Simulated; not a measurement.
U44+, configuration [Kr] 4d10 4f2.

Method: Dirac Kohn-Sham, PBE, spin-unpolarised, spherical densities, finite nucleus; open shells fill j = l - 1/2 first; Fermi nuclear charge, rms radius 5.8571 fm; computed with a radial shooting solver on a logarithmic mesh with Libxc functionals.

Energy parts (eV):
part                       energy
total                  -730681.34
kinetic                 900327.08
electron-nucleus      -1791220.75
Hartree                 171063.59
exchange-correlation    -10851.26

Orbitals (lengths in bohr, moments of r in powers of bohr):
orbital  occ.  eigenvalue (eV)       <r^4>  small-component weight
1s1/2       2        -117578.0   1.964e-07                1.27e-01
2s1/2       2        -23530.51  0.00002664                3.00e-02
2p1/2       2        -22781.18  0.00001520                3.02e-02
2p3/2       4        -18954.42  0.00002870                2.55e-02
3s1/2       2        -7359.234   0.0009221                1.04e-02
3p1/2       2        -7017.789   0.0007791                1.04e-02
3p3/2       4        -6124.449    0.001222                9.04e-03
3d3/2       4        -5581.117   0.0007682                8.88e-03
3d5/2       6        -5399.536   0.0008728                8.55e-03
4s1/2       2        -3120.389     0.01519                4.26e-03
4p1/2       2        -2966.481     0.01492                4.17e-03
4p3/2       4        -2695.644     0.02122                3.72e-03
4d3/2       4        -2452.939     0.01981                3.55e-03
4d5/2       6        -2399.151     0.02170                3.44e-03
4f5/2       2        -2102.892     0.01616                3.14e-03
4f7/2       0        -2086.806     0.01681                3.09e-03
5s1/2       0        -1697.474      0.1427                2.08e-03
5p1/2       0        -1625.321      0.1487                2.03e-03
5p3/2       0        -1518.202      0.1943                1.87e-03

The highest occupied level is 4f5/2 at -2102.9 eV. The density falls to 0.001 e/bohr^3 at r = 0.93 bohr. Summed over all electrons, <r^2> = 2.750 bohr^2, which gives a Langevin (diamagnetic) susceptibility term of -2.18 x 10^-6 cm^3/mol. The electron density at the nucleus is 6.128e+06 e/bohr^3.

Time and hardware: the calculation behind this needed 0.15 s on one thread (processor not recorded).
